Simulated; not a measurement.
Reaction (redistribution): `CO[SiH](F)N=C=O` + `BO[SiH3]` → `CO[SiH](F)O[SiH3]` + `BN=C=O`

Calculated with an electronic-structure code (gas phase, PBE0-D4/def2-TZVP geometries, no zero-point term in ΔE). CBS: MP2 limit from def2 TZ/QZ plus the TZ coupled-cluster correction, frozen cores. One conformer a species, not always the lowest.

| species | HF/CBS(def2) energy (Eh) |
| --- | --- |
| `CO[SiH](F)N=C=O` | -670.99654 |
| `BO[SiH3]` | -391.53690 |
| `CO[SiH](F)O[SiH3]` | -869.38790 |
| `BN=C=O` | -193.14695 |

Task: Work out ΔE.

Result: ΔE = (-869.38790) + (-193.14695) − (-670.99654) − (-391.53690) = -0.00141 Eh = -0.9 kcal/mol. CCSD(T)/CBS gives -0.1 kcal/mol.

Largest T1 diagnostic among the species: 0.017.

In def2-TZVPP, CCSD(T) changes the Hartree–Fock value by +0.8 kcal/mol (the triples alone add +0.1 kcal/mol) and MP2 changes it by +1.0 kcal/mol.

Wall times of runs on species here: PBE0-D4/def2-TZVP relaxation (4 runs), 10 to 97 s each. They ran on 2 to 4 threads of AMD EPYC 7R13 or Arm Neoverse V2, plus one NVIDIA H100 GPU for 2 of the runs. Shared hosts and GPUs; development build.
